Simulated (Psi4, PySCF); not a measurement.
The Psi4 input:
```
memory 2 GB

molecule mol {
0 1
F    -1.003541    0.001003    1.629509
C    -1.371092    0.146457    0.294111
C    -0.738411    1.390407   -0.258327
C     0.574167    1.454915   -0.443435
Si    1.535680   -0.144972   -0.184048
O     0.430748   -1.272507   -0.597274
C    -0.943058   -1.131058   -0.437669
H    -2.465865    0.210258    0.296976
H    -1.405919    2.220485   -0.451525
H     1.014367    2.368481   -0.812821
H     2.571199   -0.360965   -1.183216
H     1.967979   -0.273530    1.206277
H    -1.312108   -1.991076    0.134682
H    -1.412923   -1.137341   -1.429168
}

set {
  basis sto-3g
  reference rks
  scf_type pk
  puream true
  d_convergence 1e-8
  dft_radial_points 99
  dft_spherical_points 590
}

energy('cam-b3lyp')
print_variables()
```

Problem. Write the same job for PySCF.

Solution. Several could match; the one computed here: 
```python
from pyscf import gto, scf, dft

mol = gto.M(
    atom='''
F    -1.003541    0.001003    1.629509
C    -1.371092    0.146457    0.294111
C    -0.738411    1.390407   -0.258327
C     0.574167    1.454915   -0.443435
Si    1.535680   -0.144972   -0.184048
O     0.430748   -1.272507   -0.597274
C    -0.943058   -1.131058   -0.437669
H    -2.465865    0.210258    0.296976
H    -1.405919    2.220485   -0.451525
H     1.014367    2.368481   -0.812821
H     2.571199   -0.360965   -1.183216
H     1.967979   -0.273530    1.206277
H    -1.312108   -1.991076    0.134682
H    -1.412923   -1.137341   -1.429168
''',
    basis='sto-3g',
    charge=0,
    spin=0,
    verbose=3,
)

mf = dft.RKS(mol)
mf.xc = 'camb3lyp'
mf.grids.atom_grid = (99, 590)
mf.grids.prune = None
mf.kernel()
```

Both were run: Psi4 gave -613.247388 Eh and PySCF -613.247389 Eh, 0.001 mEh apart.
